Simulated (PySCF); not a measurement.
Al(F)3(OH2) (AlF3H2O), SMILES O.[F][Al]([F])[F] (of its parts, which are bonded in the computed structure), neutral, multiplicity 1. Atoms are numbered in the order given.

```xyz
7

Al     0.2420     0.1331     0.0000
F      1.6308    -0.7946     0.0000
F     -0.2084     0.8844    -1.4369
F     -0.2084     0.8844     1.4369
O     -1.3002    -1.0987     0.0000
H     -1.8347    -0.8538     0.7854
H     -1.8347    -0.8538    -0.7854
```

Coordinates come from a PBE-D3(BJ)/def2-SVP optimisation.

Computed with C-PCM-M06-2X/def2-SVP run with PySCF 2.14.0.

The values are the electrostatic part of the solvation free energy, E(continuum) − E(gas) at the gas-phase geometry, in a cavity of scaled van der Waals radii (PySCF's table); cavitation and dispersion terms are not included. A continuum can't describe solvent molecules that bind to the metal. In vacuum the orbital gap is 12.61 eV. The dipole moment in vacuum is 5.02 D.

| solvent | ε | ΔG(elec) (kcal/mol) | dipole (D) | gap (eV) |
|---|---|---|---|---|
| water | 78.36 | -17.4 | 5.60 | 13.49 |
| chlorobenzene | 5.70 | -14.3 | 5.50 | 13.44 |
| tetrahydrofuran | 7.43 | (withheld) | (withheld) | (withheld) |

### Question
Fill in the missing entries. (The exact figures need the calculation; the answer reports its results.)

### Answer

- tetrahydrofuran, ΔG(elec) (kcal/mol): -15.1
- tetrahydrofuran, dipole (D): 5.52
- tetrahydrofuran, gap (eV): 13.47
